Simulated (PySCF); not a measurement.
PBE against B3LYP for molecules with a metal or metalloid centre: HOMO–LUMO gap of the Kohn–Sham levels.

Values in eV, from PySCF. Where two bases are given, the first is that of PBE. B3LYP is a level with its own limits.

```tsv
system	basis	PBE	B3LYP	PBE − B3LYP
F[SiH2]S[SiH](F)F singlet	def2-TZVP	5.99	7.66	-1.67
Ge(Me)(Vi)2(OH) singlet	def2-SVP	4.97	6.97	-2.00
Sn(F)3(nBu) singlet	def2-SVP	3.96	5.67	-1.71
Te(NH2)(SiMe3) singlet	def2-SVP	3.11	4.59	-1.48
Te(H)(GeH3) singlet	def2-TZVP	3.60	4.96	-1.36
C[SiH](C)O[SiH2]OB(O)O singlet	def2-SVP	7.00	8.82	-1.82
Ga(OH)(OEt)(NH2) singlet	def2-TZVP	4.52	6.32	-1.80
Hf(Cl)3(OSiH3) singlet	def2-TZVP	5.48	7.22	-1.74
Te(iPr)(SH) singlet	def2-TZVP	2.69	4.14	-1.45
Cd(NH2)2 singlet	def2-TZVP	3.88	5.44	-1.56
Bi(I)3 singlet	def2-TZVP	2.63	3.87	-1.24
Cd(I)(NH2) singlet	def2-TZVP	3.50	5.03	-1.54
Se(Et)(GeH3) singlet	def2-TZVP	4.22	5.71	-1.49
In(H)2(OiPr) singlet	def2-TZVP	3.67	5.25	-1.58
Si(H)2(Et)(NMe2) singlet	def2-SVP	5.20	6.96	-1.77
In(H)(F)2 singlet	def2-TZVP	5.27	7.31	-2.04
In(H)(F)(OH) singlet	def2-TZVP	4.69	6.61	-1.92
Mg(OMe)(SMe) singlet	def2-TZVP	3.43	4.82	-1.38
Bc1cccc(F)c1 singlet	def2-TZVP	3.35	4.84	-1.49
O=Cc1cccc(O[SiH3])c1 singlet	def2-SVP	3.06	4.87	-1.81
[Cl][Ti]([Cl])([Cl])[Cl] singlet	def2-TZVP	3.65	5.32	-1.67
CC[SiH2][SiH2][Si](Cl)(Cl)Cl singlet	def2-SVP	5.53	7.14	-1.61
Fc1cc[c]([GeH3])s1 singlet	def2-TZVP	4.21	5.71	-1.50
F/C=C\[Si](F)(F)F singlet	def2-TZVP	5.13	6.89	-1.76
```

Problem. What do these rows say about the size and sign of the difference from B3LYP?

Solution. The mean difference from B3LYP is -1.64 eV (median -1.64) and the mean absolute one 1.64 eV (median 1.64); PBE lies above in 0 and below in 24 of 24 cases. It is closest for Bi(I)3 singlet (-1.24), Te(H)(GeH3) singlet (-1.36), Mg(OMe)(SMe) singlet (-1.38) and furthest off for In(H)(F)2 singlet (-2.04), Ge(Me)(Vi)2(OH) singlet (-2.00), In(H)(F)(OH) singlet (-1.92).
